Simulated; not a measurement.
Consider the ligand exchange at the Si–C bond: `C=CC[SiH](F)F` + `BN` → `BN[SiH](F)F` + `C=CC`.

Computed with an electronic-structure code on PBE0-D4/def2-TZVP structures; ΔE is electronic, products minus reactants. CCSD(T)/CBS is the MP2 limit (def2-TZVPP, def2-QZVPP) plus CCSD(T) − MP2 in def2-TZVPP, frozen cores. This one scheme is used for every species. Functionals use def2-TZVPP. B3LYP here is the variant with VWN-RPA as its local correlation; programs differ in this. One conformer a species, not always the lowest.

```tsv
level	ΔE (kJ/mol)	difference from CCSD(T)/CBS
LDA (SPW92)	-46.5	11.6
PBE-D4	-45.7	12.4
BLYP-D4	-51.4	6.7
BHLYP-D4	-60.9	-2.8
B3LYP	-57.1	1.0
r2SCAN0	-57.1	1.0
BHLYP	-63.1	-5.0
LC-ωPBE	-53.1	5.0
HF/def2-SVP	-67.1	-9.0
CCSD/def2-SVP	-56.5	1.6
CCSD(T)/def2-SVP	-54.9	3.2
HF/def2-TZVPP	-72.1	-14.0
CCSD/def2-TZVPP	-60.0	-1.9
HF/def2-QZVPP	-73.2	-15.1
HF/CBS(def2)	-73.4	-15.3
MP2/CBS(def2)	-57.9	0.2
CCSD(T)/CBS	-58.1	0
```

Largest T1 diagnostic among the species: 0.012.

From BLYP to BHLYP (50 % exact exchange), in def2-TZVPP and without D4, ΔE moves by −9.2 kJ/mol. In def2-TZVPP, CCSD(T) changes the Hartree–Fock value by +14.1 kJ/mol (the triples alone add +2.0 kJ/mol) and MP2 changes it by +14.3 kJ/mol. Leaving LDA and LC-ωPBE aside and taking each functional with its dispersion term where it has one, the values spread over 15.3 kJ/mol, from BHLYP-D4 to PBE-D4.

CCSD(T)/CBS has its own doubt, a few kJ/mol and more with outer-core shells, so smaller differences from it don't rank the levels.

Wall-clock times of runs on species here (6 to 12 atoms): BLYP-D4/def2-TZVPP single point (4 runs), 0.6 to 4.5 s each; PBE-D4/def2-TZVPP single point (4 runs), 0.7 to 5.5 s each; PBE0-D4/def2-TZVP relaxation (4 runs), 3.3 to 60 s each; PBE0-D4/def2-TZVP vibrational analysis (4 runs), 9 s to 5.9 min each. They ran on 2 to 4 threads of Arm Neoverse N1 or Intel Xeon Platinum 8488C (where recorded). Some hosts were shared with other jobs. The program was a development build.
